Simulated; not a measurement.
Reactions of `[CH3][Al]([CH3])[SnH3]`.

Program: an electronic-structure code. Geometries: PBE0-D4/def2-TZVP. ΔE: electronic, gas phase. CCSD(T)/CBS is the MP2 limit (def2-TZVPP, def2-QZVPP) plus CCSD(T) − MP2 in def2-TZVPP, frozen cores. This one scheme is used for every species, atoms too. Functionals use def2-TZVPP. Open shells (•) are unrestricted, without spin–orbit coupling. Spin–orbit coupling would lower the free atoms: a little for Al, C; strongly for Sn. def2 core potentials past Kr. For Mg, Sn outer-core shells are correlated without core-valence functions, so the limit isn't a true one: a few kJ/mol of doubt a bond, and 10 to 20 or more in all where bonds break to atoms. One conformer a species, not always the lowest. Close contacts that the SMILES don't draw, and that count in the energies: Cl···Al 2.55 Å in `[CH3][Al]([CH3])[O]BCl`.

```tsv
reaction	CCSD(T)/CBS(def2) (kJ/mol)
`[CH3][Al]([CH3])[SnH3]` + `OBCl` → `[CH3][Al]([CH3])[O]BCl` + `[SnH4]`	-115
`[CH3][Al]([CH3])[SnH3]` + H₂ → `[CH3][AlH][SnH3]` + CH₄	-21
`[CH3][Al]([CH3])[SnH3]` → Al• + 2 C• + 9 H• + Sn•	4129
`[CH3][Al]([CH3])[SnH3]` + `O=C/C=C\O` → `[CH3][Al-]1([CH3])[O]C=CC=[O+]1` + `[SnH4]`	?
`[CH3][Al]([CH3])[SnH3]` + NH₃ → `[CH3][Al]([CH3])[NH2]` + `[SnH4]`	-46
`[CH3][Al]([CH3])[SnH3]` + `NC(F)[SiH3]` → `C[SiH2]C(N)F` + `[CH3][AlH][SnH3]`	?
`[CH3][Al]([CH3])[SnH3]` + `NCF` → `FC[NH][SnH3]` + `[CH3][AlH][CH3]`	57
`[CH3][Al]([CH3])[SnH3]` + `C1=C[SiH2]O1` → `C[SiH]1C=CO1` + `[CH3][AlH][SnH3]`	-7
`[CH3][Al]([CH3])[SnH3]` + `[SH][Mg][SH]` → `C[S][Mg][SH]` + `[CH3][AlH][SnH3]`	79
`[CH3][Al]([CH3])[SnH3]` + `OB(O)S` → `[CH3][Al]([CH3])[S]B(O)O` + `[SnH4]`	?
```

Q: Fill in the missing values. (Estimate.)

A: the program gave: `[CH3][Al]([CH3])[SnH3]` + `O=C/C=C\O` → `[CH3][Al-]1([CH3])[O]C=CC=[O+]1` + `[SnH4]`: -208.1 kJ/mol; `[CH3][Al]([CH3])[SnH3]` + `NC(F)[SiH3]` → `C[SiH2]C(N)F` + `[CH3][AlH][SnH3]`: +2.2 kJ/mol; `[CH3][Al]([CH3])[SnH3]` + `OB(O)S` → `[CH3][Al]([CH3])[S]B(O)O` + `[SnH4]`: -71.7 kJ/mol.

Largest T1 diagnostic: 0.018, for `O=C/C=C\O`.

Wall-clock times of runs on species here (2 to 17 atoms): PBE0-D4/def2-TZVPP single point (22 runs), 0.05 to 4.2 s each on 2 to 4 threads, plus one NVIDIA H100 GPU for 3 of the runs; PBE0-D4/def2-TZVP vibrational analysis (14 runs), 0.15 s to 2.6 min each on 2 to 4 threads. They ran on various AMD EPYC and Arm Neoverse processors (where recorded). Some hosts and some GPUs were shared with other jobs. The program was a development build.
